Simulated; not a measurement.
Reactions of Ga2H6OSi (`[OH][Ga]([SiH3])[GaH2]`).

Calculated with an electronic-structure code (gas phase, PBE0-D4/def2-TZVP geometries, no zero-point term in ΔE). CCSD(T)/CBS adds triple-zeta CCSD(T) − MP2 to the extrapolated MP2 energy (def2 sets, frozen cores). This one scheme is used for every species, atoms too. For atomizations the MP2-based limit and the directly extrapolated one differ by several kJ/mol either way, and by 10 to 25 for some Ge, Se and Sn compounds, so smaller differences from it don't rank the levels. DFT in def2-TZVPP. No spin–orbit coupling; open shells (•) take unrestricted orbitals. Spin–orbit coupling would lower the free atoms: a little for O, Si; clearly for Ga. def2 core potentials past Kr. For Br, Cd, Ga, Ge, Se outer-core shells are correlated without core-valence functions, so the limit isn't a true one: a few kJ/mol of doubt a bond, and 10 to 20 or more in all where bonds break to atoms. Scalar relativity is left out up to krypton. Each species was taken in one conformer, which may not be the lowest.

```csv
reaction,CCSD(T)/CBS(def2) (eV)
`[OH][Ga]([SiH3])[GaH2]` + `O[SiH2]S` → `[SiH3]O[SiH2]S` + `[OH][GaH][GaH2]`,-0.84
`[OH][Ga]([SiH3])[GaH2]` + `C#C[SeH]` → `C#C[Se][SiH3]` + `[OH][GaH][GaH2]`,-0.45
`[OH][Ga]([SiH3])[GaH2]` + `[OH][GeH2][OH]` → `[OH][GeH]([OH])[SiH3]` + `[OH][GaH][GaH2]`,0.12
`[OH][Ga]([SiH3])[GaH2]` → `[OH][GaH][GaH2]` + `[SiH2]`,2.68
`[OH][Ga]([SiH3])[GaH2]` → 2 Ga• + 6 H• + O• + Si•,?
`[OH][Ga]([SiH3])[GaH2]` + `C=CN[SiH2]Cl` → `C=CN([SiH3])[SiH2]Cl` + `[OH][GaH][GaH2]`,-0.17
`[OH][Ga]([SiH3])[GaH2]` + `OC(O)=S` → `OC(=S)O[SiH3]` + `[OH][GaH][GaH2]`,-0.76
`[OH][Ga]([SiH3])[GaH2]` + H₂S → `[OH][Ga]([SiH3])[SH]` + `[GaH3]`,?
`[OH][Ga]([SiH3])[GaH2]` + `[OH][Cd][Br]` → `[SiH3][O][Cd][Br]` + `[OH][GaH][GaH2]`,?
`[OH][Ga]([SiH3])[GaH2]` + ethylene → `C=[CH][Ga]([OH])[SiH3]` + `[GaH3]`,0.46
```

Task: Fill in the missing values. (An estimate is asked.)

Result: Computed: `[OH][Ga]([SiH3])[GaH2]` → 2 Ga• + 6 H• + O• + Si•: +28.15 eV; `[OH][Ga]([SiH3])[GaH2]` + H₂S → `[OH][Ga]([SiH3])[SH]` + `[GaH3]`: -0.55 eV; `[OH][Ga]([SiH3])[GaH2]` + `[OH][Cd][Br]` → `[SiH3][O][Cd][Br]` + `[OH][GaH][GaH2]`: -0.86 eV.

Largest T1 diagnostic: 0.016, for `OC(O)=S`.

Wall times of runs on species here (3 to 14 atoms): PBE0-D4/def2-TZVPP single point (20 runs), 0.25 to 4.7 s each on 2 to 4 threads, plus one NVIDIA H100 GPU for one of the runs; PBE0-D4/def2-TZVP relaxation (20 runs), 0.6 to 90 s each on 2 to 4 threads, plus one NVIDIA H100 GPU for one of the runs; CCSD(T)/def2-TZVPP single point (20 runs), 0.3 s to 4.7 min each on 2 to 4 threads, plus one NVIDIA H100 GPU for one of the runs; PBE0-D4/def2-TZVP vibrational analysis (18 runs), 0.9 s to 2.7 min each on 2 to 4 threads. They ran on various AMD EPYC, Arm Neoverse and Intel Xeon processors (where recorded). Some hosts and some GPUs were shared, and the program was a development build.
